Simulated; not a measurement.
Reactions of C₂H₆ClFSi, SMILES `FCC([SiH3])Cl`.

Computed with an electronic-structure code on PBE0-D4/def2-TZVP structures; ΔE is electronic, products minus reactants. CCSD(T)/CBS is the MP2 limit (def2-TZVPP, def2-QZVPP) plus CCSD(T) − MP2 in def2-TZVPP, frozen cores. This one scheme is used for every species. For Br, Ge outer-core shells are correlated without core-valence functions, which leaves a few kJ/mol of doubt a bond. Scalar relativity is left out up to krypton. Each species was taken in one conformer, which may not be the lowest.

```json
{"reaction": "`FCC([SiH3])Cl` + `[CH3][Al]([F])[SH]` → `[CH3][Al]([F])[S][SiH3]` + `FCCCl`", "HF/CBS(def2) (kJ/mol)": "-81"}
{"reaction": "`FCC([SiH3])Cl` + HCl → `[SiH3]C(Cl)Cl` + `CF`", "HF/CBS(def2) (kJ/mol)": "46"}
{"reaction": "`FCC([SiH3])Cl` + `COB(C)O` → `COB(C)O[SiH3]` + `FCCCl`", "HF/CBS(def2) (kJ/mol)": "-128"}
{"reaction": "`FCC([SiH3])Cl` + `C=C[SiH2]N` → `C=C[SiH2]N[SiH3]` + `FCCCl`", "HF/CBS(def2) (kJ/mol)": "-89"}
{"reaction": "`FCC([SiH3])Cl` + `F[SiH](F)[O][GeH3]` → `F[SiH](F)O[SiH3]` + `FC[CH](Cl)[GeH3]`", "HF/CBS(def2) (kJ/mol)": "-54"}
{"reaction": "`FCC([SiH3])Cl` + `NC(O)(O)F` → `OC(O)(F)N[SiH3]` + `FCCCl`", "HF/CBS(def2) (kJ/mol)": "-70"}
{"reaction": "`FCC([SiH3])Cl` + `C[O][Al]([F])[O]C` → `C[O][Al]([F])[O][SiH3]` + `CC(Cl)CF`", "HF/CBS(def2) (kJ/mol)": "-217"}
{"reaction": "`FCC([SiH3])Cl` + `FB[CH2][GeH3]` → `FBC[SiH3]` + `FC[CH](Cl)[GeH3]`", "HF/CBS(def2) (kJ/mol)": "1"}
{"reaction": "`FCC([SiH3])Cl` + `[CH3][AlH][CH2]F` → `F[CH2][AlH][SiH3]` + `CC(Cl)CF`", "HF/CBS(def2) (kJ/mol)": "5"}
{"reaction": "`FCC([SiH3])Cl` + `C[Si](O)(O)Br` → `C[Si](O)(Br)O[SiH3]` + `FCCCl`", "HF/CBS(def2) (kJ/mol)": "-147"}
```

Q: Give the CCSD(T)/CBS values in the same order. (Best estimate.)

A: Computed: -74, 46, -101, -70, -57, -54, -203, -2, 8, -118 kJ/mol.

Largest T1 diagnostic: 0.012, for `FBC[SiH3]`.

Wall times of runs on species here (2 to 15 atoms): PBE0-D4/def2-TZVPP single point (25 runs), 0.2 to 17 s each on 2 to 4 threads, plus one NVIDIA H100 GPU for 3 of the runs; PBE0-D4/def2-TZVP vibrational analysis (17 runs), 1.5 s to 5.3 min each on 2 to 4 threads, plus one NVIDIA H100 GPU for one of the runs. They ran on various AMD EPYC, Arm Neoverse and Intel Xeon processors (where recorded). Some hosts and some GPUs were shared, so the times are rough. The program was a development build.
